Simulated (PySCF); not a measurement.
Isomers of C5H14Si, mass 102.086 u with the commonest isotopes. Level of theory: PBE0-D3(BJ)/def2-SVP geometry optimisation, gas phase (PySCF). One conformer each, none proved a minimum here; rigid rotors.

Question: Order these by dipole moment, smallest first.
A. SiEtMe3, `CC[Si](C)(C)C`
B. SiH2Me(tBu) (`[H][Si]([H])(C)C(C)(C)C`)
C. `[CH3:1][CH2:2][CH2:3][CH2:4][CH2:5][SiH3:6]` with C1–C2–C3–C4 180°, C2–C3–C4–C5 180°, C3–C4–C5–Si6 180°

Answer: A (0.05 D), B (0.74 D), C (0.92 D).

Question: Order these by rotational constant A, smallest first.
A. SiEtMe3, `CC[Si](C)(C)C`
B. `C[SiH2]C(C)(C)C` (SiH2Me(tBu))
C. `[CH3:1][CH2:2][CH2:3][CH2:4][CH2:5][SiH3:6]` with C1–C2–C3–C4 180°, C2–C3–C4–C5 180°, C3–C4–C5–Si6 180°

Answer: A (3016 MHz), B (3684 MHz), C (12892 MHz).

Question: Order these by rotational constant C, largest first.
A. `[CH3:1][CH2:2][CH2:3][CH2:4][CH2:5][SiH3:6]` with C1–C2–C3–C4 180°, C2–C3–C4–C5 180°, C3–C4–C5–Si6 180°
B. `CC[Si](C)(C)C` (SiEtMe3)
C. `[H][Si]([H])(C)C(C)(C)C` (SiH2Me(tBu))

Answer: B (1842 MHz), C (1777 MHz), A (761.7 MHz).

| SMILES | point group | Ia (u·Å²) | Ib (u·Å²) | Ic (u·Å²) | κ | μa (D) | μb (D) | μc (D) |
| --- | --- | --- | --- | --- | --- | --- | --- | --- |
| [H][Si]([H])(C)C(C)(C)C | near Cs | 137.20 | 267.22 | 284.33 | -0.88 | 0.08 | 0.74 | 0.00 |
| CCCCC[SiH3] | Cs | 39.20 | 645.89 | 663.52 | -1.00 | 0.86 | 0.34 | 0.00 |
| CC[Si](C)(C)C | – | 167.58 | 273.85 | 274.38 | -0.99 | 0.04 | 0.04 | 0.00 |

Cost: 3 timed runs behind this (PBE0-D3(BJ)/def2-SVP geometry optimisation; inputs of 20 atoms) took 53 s to 3.3 min of wall time each, on one thread of Arm Neoverse V1 or Intel Xeon at 2.5 GHz. The hosts were shared, so the times are rough.
